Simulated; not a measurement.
Input (RI-MP2/aug-cc-pVTZ):
A basis named .json is the Basis Set Exchange file of that set.

Input:
```yaml
crystal:
  periodic: [false, false, false]
  atoms:
    - {symbol: N, position_ang: [0.12844904, 1.02940642, -0.63494246]}
    - {symbol: H, position_ang: [-0.20449131, 0.91429197, -1.58578061]}
    - {symbol: H, position_ang: [-0.39642999, 1.78628645, -0.21088064]}
    - {symbol: H, position_ang: [1.10152442, 1.31131656, -0.67789342]}
    - {symbol: F, position_ang: [-0.15013623, -1.20321022, 0.74214542]}
    - {symbol: H, position_ang: [-0.04852034, -0.38884796, 0.23984315]}
basis:
  gaussian:
    orbitals: aug-cc-pVTZ
    fitting: {mean_field: def2-universal-jkfit, correlation: aug-cc-pVTZ-RIFIT.json}
magnetization: {spin_polarized: true, initial_magnetization: 2}
correlation: {method: mp2, electrons: outside_noble_gas}
```

End of the output:

```
integrals: 0.09 GiB planned
226 factors; integrals over basis functions are off by at most 8.9e-1 eV
396 factors; integrals over basis functions are off by at most 6.6e-1 eV
mean field: 0.35 GiB planned
mean field evaluation 1: about -4244.4763 eV, gradient 2.0e1 eV
mean field evaluation 2: about -4246.1460 eV, gradient 1.1e1 eV
mean field evaluation 4: about -4246.6491 eV, gradient 8.9e-1 eV
mean field evaluation 8: about -4246.6691 eV, gradient 1.0e-6 eV
mean field evaluation 16: about -4238.1101 eV, gradient 3.5e1 eV
mean field evaluation 32: about -4244.4312 eV, gradient 9.5e-7 eV
mean field evaluation 64: about -4244.4298 eV, gradient 1.4e-1 eV
mean field -4246.66910363 eV, -156.0622110625 hartree, gradient 1.0e-6 eV, S^2 2.010175; 13 other end points of the search recorded, 0 dependent functions left out
2 core orbitals not correlated
reference -4246.66910363 eV, -156.0622110625 hartree; 9, 7 occupied and 173, 175 virtual orbitals, 396 factors
second order -13.20791374 eV of doubles, -0.00000000 eV of singles
Total energy: -4259.87701737 eV, -156.5475929400 hartree
```

This state (charge 0, triplet) is run at the relaxed geometry of the species with charge 0 and multiplicity 1, and is a spin state other than that species' own.
